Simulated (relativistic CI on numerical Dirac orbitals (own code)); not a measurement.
# Sr⁷⁺: computed level list

Calculated at this level of theory: Dirac-Coulomb-Breit CI, orbitals from a KLI potential per configuration, model QED (radiative potential, 1s self-energy scaled to tabulated hydrogen-like ionisation energies), valence Slater integrals scaled by 0.9, configuration energies shifted to the measured levels that pair with them (semi-empirical) (own radial code, finite nucleus).

Configuration list (outside the closed core [Ar] 3d10): 4s²4p, 4s4p², 4p³, 4s²4d, 4s4p4d, 4s²4f, 4p4d², 4s²5s, 4s4p4f, 4p²4d, 4s²5p, 4s4d², 4p²5s, 4s²5d, 4s4p5s, 4p4f², 4p²5p, 4s4d5s, 4s²6s, 4p²4f, 4s4p5p, 4s²6p, 4s²5f, 4s4d5p, 4s²5g, 4s4d4f, 4s²6d, 4s5s², 4s4p5d, 4p4d5s. Levels of other configurations are missing.

The lowest level is 4s²4p ²P°1/2, with 98 % of that term; Hund's rules for 4s²4p give ²P° with J = 1/2, in agreement.

| No. | Configuration | Term | J | E (cm⁻¹) | % | Next component (%) | Lifetime (s) |
| --- | --- | --- | --- | --- | --- | --- | --- |
| 1 | 4s²4p | ²P° | 1/2 | 0 | 98 | 1 4p³ ²P° |  |
| 2 | 4s²4p | ²P° | 3/2 | 12944 | 98 | 1 4p³ ²P° | 5.13e-02 |
| 3 | 4s4p²(3P) | ⁴P | 1/2 | 136274 | 98 | 2 ²S | 2.23e-08 |
| 4 | 4s4p²(3P) | ⁴P | 3/2 | 141836 | 99 |  | 1.25e-07 |
| 5 | 4s4p²(3P) | ⁴P | 5/2 | 148373 | 96 | 3 ²D | 2.81e-08 |
| 6 | 4s4p²(1D) | ²D | 3/2 | 180125 | 91 | 7 4s²4d ²D | 4.17e-10 |
| 7 | 4s4p²(1D) | ²D | 5/2 | 182113 | 89 | 6 4s²4d ²D | 5.71e-10 |
| 8 | 4s4p²(1S) | ²S | 1/2 | 212348 | 72 | 25 ²P | 7.26e-11 |
| 9 | 4s4p²(3P) | ²P | 1/2 | 227577 | 72 | 26 ²S | 4.32e-11 |
| 10 | 4s4p²(3P) | ²P | 3/2 | 232843 | 96 | 2 4p²4d ²P | 3.52e-11 |
| 11 | 4s²4d‡ | ²D | 3/2 | 293470 | 90 | 7 4s4p² ²D | 2.18e-11 |
| 12 | 4s²4d‡ | ²D | 5/2 | 295099 | 91 | 6 4s4p² ²D | 2.37e-11 |
| 13 | 4p³‡ | ²D° | 3/2 | 348891 | 48 | 27 ⁴S° | 9.68e-11 |
| 14 | 4p³‡ | ²D° | 5/2 | 353352 | 78 | 21 4s4p4d ²D° | 2.43e-10 |
| 15 | 4p³‡ | ⁴S° | 3/2 | 353571 | 67 | 25 ²D° | 5.39e-11 |
| 16 | 4p³‡ | ²P° | 1/2 | 382936 | 86 | 12 4s4p4d ²P° | 8.48e-11 |
| 17 | 4p³‡ | ²P° | 3/2 | 386793 | 74 | 13 4s4p4d ²P° | 8.54e-11 |
| 18 | 4s4p4d‡ | ⁴F° | 3/2 | 401229 | 98 | 1 ²D° | 2.04e-09 |
| 19 | 4s4p4d‡ | ⁴F° | 5/2 | 403975 | 97 | 1 ⁴D° | 1.49e-09 |
| 20 | 4s4p4d‡ | ⁴F° | 7/2 | 408107 | 98 | 2 ⁴D° | 1.37e-09 |
| 21 | 4s4p4d‡ | ⁴F° | 9/2 | 414078 | 100 |  | 1.78e-01 |
| 22 | 4s²5s‡ | ²S | 1/2 | 419196 | 97 | 2 4p²5s ²S | 2.25e-11 |
| 23 | 4s4p4d‡ | ⁴P° | 5/2 | 425953 | 71 | 21 ⁴D° | 3.07e-11 |
| 24 | 4s4p4d‡ | ⁴P° | 3/2 | 428120 | 49 | 47 ⁴D° | 2.50e-11 |
| 25 | 4s4p4d‡ | ⁴D° | 1/2 | 429705 | 78 | 20 ⁴P° | 2.08e-11 |
| 26 | 4s4p4d‡ | ⁴P° | 1/2 | 435389 | 79 | 20 ⁴D° | 2.84e-11 |
| 27 | 4s4p4d‡ | ⁴D° | 3/2 | 436299 | 51 | 47 ⁴P° | 2.41e-11 |
| 28 | 4s4p4d‡ | ⁴D° | 7/2 | 436800 | 97 | 2 ⁴F° | 2.02e-11 |
| 29 | 4s4p4d‡ | ⁴D° | 5/2 | 436805 | 77 | 17 ⁴P° | 2.14e-11 |
| 30 | 4s4p4d‡ | ²D° | 3/2 | 441084 | 81 | 12 4p³ ²D° | 3.10e-11 |
| 31 | 4s4p4d‡ | ²D° | 5/2 | 441746 | 70 | 11 ⁴P° | 3.27e-11 |
| 32 | 4s4p4d‡ | ²F° | 5/2 | 453507 | 92 | 6 ²D° | 5.42e-11 |
| 33 | 4s4p4d‡ | ²F° | 7/2 | 463468 | 98 | 1 4p²4f ²F° | 5.45e-11 |
| 34 | 4s4p4d‡ | ²F° | 7/2 | 477644 | 70 | 27 4s²4f ²F° | 2.53e-11 |
| 35 | 4s4p4d‡ | ²F° | 5/2 | 478993 | 69 | 28 4s²4f ²F° | 2.55e-11 |
| 36 | 4s4p4d‡ | ²P° | 3/2 | 479397 | 70 | 13 4s²5p ²P° | 2.41e-11 |
| 37 | 4s²5p‡ | ²P° | 1/2 | 481776 | 65 | 28 4s4p4d ²P° | 4.86e-11 |
| 38 | 4s4p4d‡ | ²P° | 1/2 | 488608 | 61 | 31 4s²5p ²P° | 2.98e-11 |
| 39 | 4s²5p‡ | ²P° | 3/2 | 489872 | 83 | 11 4s4p4d ²P° | 5.37e-11 |
| 40 | 4s4p4d‡ | ²P° | 1/2 | 503817 | 92 | 3 4p³ ²P° | 1.85e-11 |
| 41 | 4s4p4d‡ | ²D° | 3/2 | 504790 | 49 | 43 ²P° | 1.63e-11 |
| 42 | 4s4p4d‡ | ²P° | 3/2 | 506422 | 55 | 34 ²D° | 1.62e-11 |
| 43 | 4s4p4d‡ | ²D° | 5/2 | 507326 | 88 | 8 4p³ ²D° | 1.35e-11 |
| 44 | 4s²4f‡ | ²F° | 7/2 | 541150 | 70 | 26 4s4p4d ²F° | 1.62e-11 |
| 45 | 4s²4f‡ | ²F° | 5/2 | 541782 | 69 | 28 4s4p4d ²F° | 1.57e-11 |
| 46 | 4s4p5s‡ | ⁴P° | 1/2 | 559234 | 97 | 2 ²P° | 3.25e-11 |
| 47 | 4s4p5s‡ | ⁴P° | 3/2 | 563103 | 95 | 4 ²P° | 3.19e-11 |
| 48 | 4s4p5s‡ | ⁴P° | 5/2 | 572042 | 99 |  | 3.34e-11 |
| 49 | 4s4p5s‡ | ²P° | 1/2 | 574375 | 96 | 2 ⁴P° | 2.20e-11 |
| 50 | 4s4p5s‡ | ²P° | 3/2 | 583877 | 94 | 4 ⁴P° | 2.01e-11 |
| 51 | 4p²(3P)4d‡ | ⁴F | 3/2 | 592160 | 86 | 6 4s4p4f ⁴F | 1.37e-10 |
| 52 | 4p²(1D)4d‡ | ²F | 5/2 | 592984 | 83 | 7 4s4d² ²F | 4.63e-10 |
| 53 | 4p²(3P)4d‡ | ⁴F | 5/2 | 595123 | 85 | 7 ⁴D | 1.40e-10 |
| 54 | 4s²5d‡ | ²D | 3/2 | 596439 | 97 | 2 4s4p5p ²D | 1.42e-10 |
| 55 | 4s²5d‡ | ²D | 5/2 | 597090 | 97 | 3 4s4p5p ²D | 1.49e-10 |
| 56 | 4p²(1D)4d‡ | ²F | 7/2 | 597388 | 69 | 7 ⁴D | 3.45e-10 |
| 57 | 4p²(3P)4d‡ | ⁴F | 7/2 | 599207 | 77 | 11 ⁴D | 1.52e-10 |
| 58 | 4p²(3P)4d‡ | ⁴F | 9/2 | 603282 | 79 | 12 ²G | 1.64e-10 |
| 59 | 4p²(3P)4d‡ | ⁴D | 3/2 | 604400 | 54 | 35 ²P | 7.77e-11 |
| 60 | 4p²(3P)4d‡ | ⁴D | 1/2 | 604509 | 84 | 10 ²P | 1.07e-10 |
| 61 | 4p²(3P)4d‡ | ⁴D | 5/2 | 608878 | 81 | 7 ⁴F | 1.08e-10 |
| 62 | 4p²(3P)4d‡ | ²P | 3/2 | 610641 | 58 | 34 ⁴D | 5.82e-11 |
| 63 | 4p²(3P)4d‡ | ⁴D | 7/2 | 613549 | 55 | 20 ²G | 1.52e-10 |
| 64 | 4p²(1D)4d‡ | ²G | 7/2 | 615253 | 50 | 20 ⁴D | 2.76e-10 |
| 65 | 4p²(1D)4d‡ | ²G | 9/2 | 618850 | 67 | 12 ⁴F | 4.23e-10 |
| 66 | 4p²(3P)4d‡ | ²P | 1/2 | 619055 | 83 | 9 ⁴D | 4.82e-11 |
| 67 | 4s4p5p‡ | ⁴D | 1/2 | 623558 | 67 | 27 ²P | 6.07e-11 |
| 68 | 4s4p5p‡ | ⁴D | 3/2 | 627164 | 70 | 24 ²P | 6.09e-11 |
| 69 | 4s4p5s‡ | ²P° | 1/2 | 628728 | 95 | 2 4p4d5s ²P° | 1.75e-11 |
| 70 | 4s4p5s‡ | ²P° | 3/2 | 629311 | 95 | 1 4p4d5s ²P° | 1.92e-11 |

Energies count from the lowest computed level; ° marks odd parity; lifetimes are radiative, by E1, M1, E2 decay to levels of this space only. Percentages are summed over parent terms; the parents shown are those of the largest component, closed shells are left out there. ‡ marks configurations that were not tied to measured data.

The mean weight of the leading LS term, summed over parents, in these 70 levels is 80 %, and that of the leading jj configuration (from the same eigenvectors) 67 %, so LS coupling describes them better.

Configurations whose levels could be paired with our table of measured levels were shifted onto them, all but the ground configuration, by the median error of their levels; single terms can still be off by 1,000 to 2,000 cm⁻¹ or more, and rates follow the energies as ν³ (E1, M1) or ν⁵ (E2). The others borrow a shift and can be off by several thousand cm⁻¹ or more. 9 of the 9 excited levels that our extract of the measured tables holds in this range could be paired (the sources list more); they are missed by 872 cm⁻¹ on average and 2293 at most, after the shifts were fitted to these levels, and levels without a partner can miss by more.

LS names give the leading component of a level, which can be under half, so a name can repeat, a term be missing and a line seem to break the LS rules.

Cost: the run behind this took 2.2 s (wall time) on one thread of Arm Neoverse V1. The host was shared, so the time is rough.
